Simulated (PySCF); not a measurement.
PySCF input:

```python
from pyscf import gto, scf, dft

mol = gto.M(
    atom='''
    Br    0.00000000    0.00000000    0.00000000
    ''',
    basis='def2-tzvpd',
    charge=-1,
    spin=0,
    verbose=4,
)

mf = dft.RKS(mol, xc='m062x').density_fit(auxbasis='def2-universal-jkfit')
mf.grids.level = 4
mf.conv_tol = 1e-9
mf.max_cycle = 100
mf.max_memory = 1500
mf.kernel()
if not mf.converged:
    mf = mf.newton()
    mf.kernel(mf.make_rdm1())
mf.analyze()
```

### Question
Which total energy does the run end on?

### Answer
-2574.27774 Eh (M06-2X/def2-TZVPD).
